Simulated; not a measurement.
Results of a calculation; reference values are marked as such.
Co3+, 24 electrons, occupied as [Ar] 3d6 (the NIST ground configuration). Level of theory: scalar-relativistic Kohn-Sham, PBE, spin-unpolarised, spherical densities, finite nucleus; Fermi nuclear charge, rms radius 3.7875 fm (a radial shooting solver on a logarithmic mesh with Libxc functionals).

Unscreened Slater integrals over Kohn-Sham orbitals (hartree).

integral,value
"F0(3d,3d)",0.98180
"F2(3d,3d)",0.45749
"F4(3d,3d)",0.28524
"F0(3d,3p)",1.0440
"F2(3d,3p)",0.49590
"G1(3d,3p)",0.61324
"G3(3d,3p)",0.37294
"F0(3d,3s)",1.0655
"G2(3d,3s)",0.46694
"F0(3d,2p)",1.3643
"F2(3d,2p)",0.26357
"G1(3d,2p)",0.19604
"G3(3d,2p)",0.11133
"F0(3p,3p)",1.1221
"F2(3p,3p)",0.56204
"F0(3p,3s)",1.1462
"G1(3p,3s)",0.75993
"F0(3p,2p)",1.5249
"F2(3p,2p)",0.30401
"G0(3p,2p)",0.11792
"G2(3p,2p)",0.12379
"F0(3s,3s)",1.1724
"F0(3s,2p)",1.5605
"G1(3s,2p)",0.12815
"F0(2p,2p)",4.0605
"F2(2p,2p)",1.9130

Derived for the open shells (J is the average intra-shell exchange parameter used in DFT+U). 3d: Racah B = F2/49 - 5 F4/441 = 0.006103 hartree, C = 35 F4/441 = 0.02264 hartree, C/B = 3.71, F4/F2 = 0.623, J = (F2 + F4)/14 = 0.05305 hartree.

The run behind this took 0.06 s of wall time on one thread (processor not recorded).
